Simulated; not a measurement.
C₆H₁₂O, SMILES `CCCC(=O)CC`, relaxed with RKS PBE-D4/def2-SVP from a rough embedded geometry. The force threshold is 0.03 eV/Å; the program also tests the step.

The species carries charge 0 and has multiplicity 1.

Start:

```xyz
19

C     0.628    2.026    1.498
C    -0.698    1.294    1.334
C    -0.515   -0.035    0.601
C    -0.196    0.160   -0.867
O    -0.550    1.130   -1.488
C     0.598   -0.958   -1.514
C    -0.064   -2.326   -1.361
H     1.063    2.238    0.524
H     0.481    2.968    2.020
H     1.333    1.423    2.069
H    -1.138    1.107    2.316
H    -1.387    1.916    0.762
H    -1.448   -0.606    0.643
H     0.265   -0.631    1.078
H     1.588   -0.977   -1.052
H     0.719   -0.721   -2.573
H     0.518   -3.078   -1.888
H    -0.132   -2.619   -0.317
H    -1.065   -2.311   -1.785
```

```csv
step,energy (eV),largest force (eV/Å),largest move (Å)
1,-8448.1153,1.227,0.000
2,-8448.2318,0.324,0.072
3,-8448.2440,0.093,0.043
4,-8448.2452,0.143,0.034
5,-8448.2483,0.073,0.069
6,-8448.2507,0.137,0.093
7,-8448.2520,0.142,0.047
8,-8448.2529,0.069,0.046
9,-8448.2531,0.040,0.025
10 (rejected),-8448.2530,0.049,0.008
11,-8448.2531,0.002,0.002
```

End:

```xyz
19

C     0.552    2.135    1.581
C    -0.699    1.290    1.332
C    -0.411   -0.019    0.595
C    -0.033    0.164   -0.874
O    -0.194    1.231   -1.448
C     0.567   -1.039   -1.599
C    -0.139   -2.380   -1.372
H     1.030    2.425    0.624
H     0.307    3.068    2.127
H     1.302    1.582    2.186
H    -1.197    1.057    2.297
H    -1.425    1.875    0.729
H    -1.307   -0.682    0.606
H     0.383   -0.612    1.103
H     1.625   -1.113   -1.255
H     0.604   -0.772   -2.674
H     0.343   -3.181   -1.967
H    -0.108   -2.697   -0.310
H    -1.204   -2.333   -1.680
```

It took 32 s on 2 threads of an AMD EPYC 7R13 on a shared host, with 0.25 GiB of host memory at the peak.
